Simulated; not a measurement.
Series: Si29H36, core. Gas-phase values, no solvent. Each species was relaxed from one start; no search for lower structures was made at this level. In the def2 sets, heavy atoms carry core potentials. All members: neutral, multiplicity 1. Level: B3LYP-D3(BJ)/def2-SVP // PBE-D3(BJ)/def2-SVP, beside PBE-D3(BJ)/def2-SVP at the same geometries. B3LYP has the VWN-RPA correlation part, as in Gaussian.  Orbital energies are measured against the vacuum level.

| species | LUMO, PBE (eV) | LUMO, B3LYP-D3(BJ) (eV) |
|---|---|---|
| TeSi28H36 (central Si replaced) | -3.07 | -2.55 |
| SeSi28H36 (central Si replaced) | -2.87 | -2.36 |
| SSi28H36 (central Si replaced) | -2.66 | withheld |
| CSi28H36 (central Si replaced) | -2.63 | -1.95 |
| Si28H36 (central vacancy) | -2.51 | -1.88 |
| SnSi28H36 (central Si replaced) | -2.49 | -1.85 |
| GeSi28H36 (central Si replaced) | -2.49 | -1.84 |
| Si29H36 nanodot | -2.43 | -1.78 |

### Question
Fit y = a + b·x, y being the LUMO at the first level, to the 7 complete rows by least squares, with x = the PBE value in eV. Give a, b and the rms residual, and predict the withheld value.

### Answer
Means of the 7 rows: x̄ = -2.6414, ȳ = -2.03 eV. Σ(x − x̄)² = 0.34389 and Σ(x − x̄)(y − ȳ) = 0.4278, so b = 1.244 and a = ȳ − b·x̄ = 1.256 eV. The rms residual is 0.032 eV. At x = -2.66 the line gives -2.05 eV. The run for SSi28H36 (central Si replaced) gave -2.01 eV, so the line is off by 0.04 eV, within twice the rms residual.

Codes: unnamed code.
